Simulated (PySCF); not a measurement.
C4H5F, SMILES C1[C@H](C=C1)F. Atoms are numbered in the order given.

```xyz
10

F     -1.5142     0.6658     0.4302
C     -0.5182     0.1847    -0.3753
C      0.8537     0.7781    -0.2002
C      1.4098    -0.4138     0.0650
C      0.1031    -1.1715     0.0544
H     -0.8910     0.1923    -1.4153
H      1.2401     1.7932    -0.3173
H      2.4434    -0.7439     0.2018
H      0.0026    -2.0138    -0.6504
H     -0.2576    -1.4846     1.0464
```

The structure is a stationary point at PBE0-D3(BJ)/def2-SVP. The structure was generated by enumeration; whether it is a known compound was not checked.

Two levels are set side by side: PBE/pcSseg-1 (PySCF) and HF/pcSseg-1 (PySCF). GIAO shifts against CFCl3 (¹⁹F), TMS (¹H), TMS (¹³C) at the same level; non-relativistic, no solvent, atoms listed together averaged. Differences are taken from unrounded values.

```tsv
quantity	PBE
δ(¹⁹F) of F1 (ppm)	-212.7
δ(¹³C) of C2 (ppm)	93.1
δ(¹³C) of C3 (ppm)	148.5
δ(¹³C) of C4 (ppm)	147.9
δ(¹³C) of C5 (ppm)	46.5
δ(¹H) of H6 (ppm)	5.70
δ(¹H) of H7 (ppm)	6.70
δ(¹H) of H8 (ppm)	6.73
```

### Question
These are the PBE values. What does HF give? (The exact figures need the calculation; the answer reports its results.)

### Answer

| quantity | HF | PBE minus HF |
|---|---|---|
| δ(¹⁹F) of F1 (ppm) | -161.3 | -51.4 |
| δ(¹³C) of C2 (ppm) | 80.3 | 12.8 |
| δ(¹³C) of C3 (ppm) | 149.5 | -1.0 |
| δ(¹³C) of C4 (ppm) | 151.3 | -3.4 |
| δ(¹³C) of C5 (ppm) | 39.2 | 7.3 |
| δ(¹H) of H6 (ppm) | 5.24 | 0.46 |
| δ(¹H) of H7 (ppm) | 6.79 | -0.09 |
| δ(¹H) of H8 (ppm) | 6.83 | -0.10 |

Rough cost on one machine, each run with all the roots and properties that it gave: HF against PBE within a factor of 2.
